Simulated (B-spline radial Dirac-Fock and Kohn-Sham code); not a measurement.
Level of theory: multi-electron Dirac-Fock with separately optimised hole states, Breit and Lamb-shift corrections added in first order; a radial B-spline solver. No correlation.

Question: Identify the element and charge state from the binding energies below (tabulated ground configuration; the least bound level is included).

| level | binding energy (eV) |
| --- | --- |
| K | 142347.7 |
| L1 | 33195.4 |
| L2 | 32353.5 |
| L3 | 27065.0 |
| M1 | 13052.0 |
| M2 | 12710.4 |
| M3 | 11295.4 |

Answer: Cf⁸⁰⁺: Z = 98 with 18 electrons, [Ne] 3s2 3p6. The hydrogen-like estimate √(E/Ry) = 102.3 for the K level lies 4.3 above Z (screening lowers it, relativity raises it); the outermost level, at 11295.4 eV, fixes the charge.

Question: Identify the element and charge state from the binding energies below (tabulated ground configuration; the least bound level is included).

| level | binding energy (eV) |
| --- | --- |
| 1s | 111130.3 |
| 2s | 26053.4 |
| 2p1/2 | 25383.2 |
| 2p3/2 | 22257.0 |
| 3s | 10569.6 |
| 3p | 9800.1 |

Answer: Ra⁷⁵⁺: Z = 88 with 13 electrons, [Ne] 3s2 3p1. The hydrogen-like estimate √(E/Ry) = 90.4 for the K level lies 2.4 above Z (screening lowers it, relativity raises it); the outermost level, at 9800.1 eV, fixes the charge.

Values without a named source are computed, but for edge energies of neutral atoms, which are taken from tables.
